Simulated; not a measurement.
Program: an electronic-structure code. Geometries: PBE0-D4/def2-TZVP. ΔE: electronic, gas phase. CCSD(T)/CBS adds triple-zeta CCSD(T) − MP2 to the extrapolated MP2 energy (def2 sets, frozen cores). This one scheme is used for every species. Functionals use def2-TZVPP. One conformer a species, not always the lowest.

Reaction (cleavage of the Si–Al bond): `[AlH2][SiH]([SiH3])Cl` + `CNC` → `CN(C)[SiH]([SiH3])Cl` + `[AlH3]`

CCSD(T)/CBS gives -13.5 kcal/mol.

Another level gave -13.5 kcal/mol. Which?
A. revPBE/def2-TZVPP
B. r2SCANh/def2-TZVPP
C. CCSD/def2-TZVPP
D. PBE0/def2-TZVPP

C. CCSD/def2-TZVPP -13.5, r2SCANh -11.6, PBE0 -8.7, revPBE -5.8 kcal/mol.

Largest T1 diagnostic among the species: 0.012.

From BLYP to BHLYP (50 % exact exchange), in def2-TZVPP and without D4, ΔE moves by −3.0 kcal/mol. The D4 term adds −3.1 kcal/mol with B3LYP and −1.8 kcal/mol with PBE0; it sums over pairs of atoms, weighted by their polarisabilities, and B3LYP, whose exchange is more repulsive, gets the larger term.

B3LYP here is the variant with VWN-RPA as its local correlation; programs differ in this.

CCSD(T)/CBS has its own doubt, a few kJ/mol and more with outer-core shells, so smaller differences from it don't rank the levels.

Wall-clock times of runs on species here (4 to 16 atoms): PBE0-D4/def2-TZVPP single point (4 runs), 0.35 to 10 s each; CCSD(T)/def2-TZVPP single point (4 runs), 0.85 s to 15 min each. They ran on 2 to 8 threads of Arm Neoverse V1 (where recorded). Some hosts were shared with other jobs. The program was a development build.
